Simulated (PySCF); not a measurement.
Match the calculated data to a structure.

All candidates are C7H12.

- 1H NMR: chemical shifts (computed TMS as zero) by class: 1.82 (2 H), 1.80 (2 H), 1.55 (1 H), 1.20 (1 H), 1.04 (3 H), 0.90 (2 H), 0.28 (1 H) ppm [GIAO PBE0/pcSseg-1]
- UV, strongest line: among the 6 lowest singlet transitions: S5 at 7.84 eV (158 nm, f = 0.015) [TDDFT PBE0/def2-SVPD]
- Polarisability: 77.3 au [PBE0/def2-SVPD]
- Triplet: lowest triplet excitation (Tamm–Dancoff): 7.18 eV [TDA PBE0/def2-SVPD]
- UV, first state: lowest singlet excitation: 7.28 eV (170 nm, f = 0.008) [TDDFT PBE0/def2-SVPD]
- Dipole: 0.08 D [PBE0/def2-SVPD]
- 13C NMR: chemical shifts (computed TMS as zero) by class: 31.4 (2 C), 29.2 (2 C), 24.6 (1 C), 19.3 (1 C), 16.5 (1 C) ppm [GIAO PBE0/pcSseg-1]
- Rotational structure: rotational constants A, B, C: 5.274, 2.128, 1.819 GHz [GFN2-xTB]

Electronic properties: PySCF, gas phase, density fitting. Levels stand in brackets. Isolated species at its GFN2-xTB geometry (one conformer only). NMR values are class means; diastereotopic atoms form classes of their own.

**Question.** Which candidate is it?
A. `C=CC1(C)CCC1`
B. `C=C(C)C(=C)CC`
C. `C[C@@H]1[C@H]2CCC[C@@H]12`
D. `C=CCC1(C)CC1`

**Answer.** C. It is `C[C@@H]1[C@H]2CCC[C@@H]12`. Numbering: `[CH3:1][C@@H:2]1[C@H:3]2[CH2:4][CH2:5][CH2:6][C@@H:7]12`. Its formula, C7H12, gives 2 degrees of unsaturation: 2 rings and 0 π bonds in the structure found. 7 carbons fall into 5 classes; from least to most shielded: ring CH2 carbon [C4/C6] (31.4 ppm, 2 C), sp3 carbon at a ring junction [C3/C7] (29.2 ppm, 2 C), ring CH2 carbon [C5] (24.6 ppm), methyl carbon [C1] (19.3 ppm), three-membered-ring carbon [C2] (16.5 ppm). Hydrogen classes from least to most shielded: 2 H on 2 ring CH2 carbons, C4/C6 (1.82 ppm), 2 H on 2 ring CH2 carbons, C4/C6 (1.80 ppm), 1 H on a ring CH2 carbon, C5 (1.55 ppm), 1 H on a ring CH2 carbon, C5 (1.20 ppm), 3 H on a methyl carbon, C1 (1.04 ppm, a mean of values up to 1.4 ppm apart in this geometry), 2 H on 2 like atoms (sp3 carbon at a ring junction), C3/C7 (0.90 ppm), 1 H on a three-membered-ring carbon, C2 (0.28 ppm). The optimised geometry has point group Cs and is an asymmetric top.

The others, at the same levels:
- `C=C(C)C(=C)CC` fails: it has 7 carbon classes against 5; its computed 13C shifts are 157.9 (1 C), 148.0 (1 C), 119.9 (1 C), 119.2 (1 C), 33.0 (1 C), 24.4 (1 C), 18.9 (1 C) ppm, 1H shifts are 5.42 (1 H), 5.38 (1 H), 5.36 (1 H), 5.25 (1 H), 2.44 (2 H), 2.03 (3 H), 1.16 (3 H) ppm and lowest singlet excitation is 5.62 eV (221 nm, f = 0.447) (against 7.28 eV).
- `C=CCC1(C)CC1` fails: it has 6 carbon classes against 5; its computed 13C shifts are 148.0 (1 C), 122.2 (1 C), 49.7 (1 C), 24.5 (1 C), 17.5 (1 C), 14.4 (2 C) ppm, 1H shifts are 6.21 (1 H), 5.45 (1 H), 5.36 (1 H), 2.00 (2 H), 1.07 (3 H), 0.32 (2 H), 0.29 (2 H) ppm and smallest rotational constant is 1.512 GHz (against 1.819 GHz).
- `C=CC1(C)CCC1` fails: it has 6 carbon classes against 5; its computed 13C shifts are 160.8 (1 C), 116.7 (1 C), 40.8 (1 C), 33.2 (2 C), 32.0 (1 C), 14.1 (1 C) ppm, 1H shifts are 6.43 (1 H), 5.28 (1 H), 5.18 (1 H), 2.15 (2 H), 1.99 (1 H), 1.83 (1 H), 1.78 (2 H), 1.24 (3 H) ppm and rotational constant A is 4.076 GHz (against 5.274 GHz).

Each candidate is one conformer, not necessarily the lowest. The conformers computed, where there is a choice (atom-mapped SMILES and torsion angles):
- `[CH2:1]=[C:2]([CH3:3])[C:4](=[CH2:5])[CH2:6][CH3:7]`: C1–C2–C4–C5 175°, C2–C4–C6–C7 -76°
- `[CH2:1]=[CH:2][CH2:3][C:4]1([CH3:5])[CH2:6][CH2:7]1`: C1–C2–C3–C4 122°, C2–C3–C4–C5 -65°
- `[CH2:1]=[CH:2][C:3]1([CH3:4])[CH2:5][CH2:6][CH2:7]1`: C1–C2–C3–C4 -96°

The conformers of `C[C@@H]1[C@H]2CCC[C@@H]12` aren't listed.

Wall-clock times with 19 atoms in the input: PBE0/pcSseg-1 NMR shielding (4 runs), 18 to 69 s each; TDDFT PBE0/def2-SVPD (2 runs), 32 to 93 s each. They ran on one thread of Arm Neoverse V2 or Intel Xeon 6975P-C (where recorded). The times give a sense of scale, and aren't a controlled comparison. Some hosts were shared with other jobs.
